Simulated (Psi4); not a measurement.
C2H6In, charge +1, singlet, at a GFN2-xTB geometry of the parent state (such geometries of metal compounds can be far from the true shape) (a state made from the parent by changing its charge) (core potentials on In).

Here is a job for Psi4.
```
memory 2 GB

molecule {
1 1
  In    0.22209102    0.00252529    0.26012453
  C     0.99515327    0.27581596   -1.99153319
  H     1.69127446   -0.51623116   -2.25950421
  H     1.47249947    1.24515471   -2.11914099
  H     0.10558994    0.21511946   -2.61559874
  C    -2.11912037   -0.28868504    0.67609886
  H    -2.43430131   -1.17463738    0.12790984
  H    -2.62698284    0.58874743    0.27981532
  H    -2.34673709   -0.40467801    1.73302269
}

set basis def2-svp

energy('pbe')
print_variables()
```

Q: Give the number of basis functions at the level PBE/def2-SVP (Psi4).

A: 84

Q: What is the computed nuclear repulsion energy (PBE/def2-SVP)?

A: 107.4701 Eh

Q: What is the computed total energy (PBE/def2-SVP)?

A: -269.4727 Eh

Q: Roughly what does it cost on one core?

A: around 13 core-seconds (rough).
